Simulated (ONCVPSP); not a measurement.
Pseudopotential generation for holmium (Ho): ONCV, LDA (Perdew-Zunger), scalar-relativistic.

- Element: Ho (Z = 67)
- Generator: ONCVPSP 4.0.1
- Type: optimised norm-conserving Vanderbilt (ONCV)
- Functional: LDA (Perdew-Zunger)
- Relativity: scalar-relativistic
- Frozen core: [Xe]
- Valence charge: 13
- Reference configuration: 4f11 6s2
- Partial waves: 6s: rc 2.60 bohr, ncon 4, nbas 7, qcut 3 1/bohr, 2 projectors, debl 2.1 Ha; p scattering state at 0.11 Ha: rc 2.65 bohr, ncon 4, nbas 7, qcut 2.8 1/bohr, 2 projectors, debl 0.8 Ha; d scattering state at 0.19 Ha: rc 2.85 bohr, ncon 4, nbas 9, qcut 3 1/bohr, 2 projectors, debl 1 Ha; 4f: rc 0.80 bohr, ncon 5, nbas 10, qcut 19.1 1/bohr, 2 projectors, debl 3.4 Ha
- Local potential: polynomial inside 0.70 bohr (lpopt 1, dvloc0 6 Ha)
- Core correction: Teter function, fcfact 4.25, rcfact 1.35

All-electron outer shells of the reference configuration (LDA (Perdew-Zunger), scalar-relativistic, ld1.x):

```csv
shell,level (eV),outermost node (bohr),outermost maximum (bohr)
6s,-3.95,1.54,3.35
4f,-3.36,–,0.52
```

**Question.** Does the generator finish with these settings?

**Answer.** No. ONCVPSP 4.0.1 stopped with "optimize: ERROR ps0norm > uunorm, code will stop": the continuity conditions at rc already need more norm inside rc than the all-electron wave has, so norm conservation cannot be met. It happened in the s channel.

The ONCVPSP run behind this lasted 0.53 s of wall time on one thread (processor not recorded).
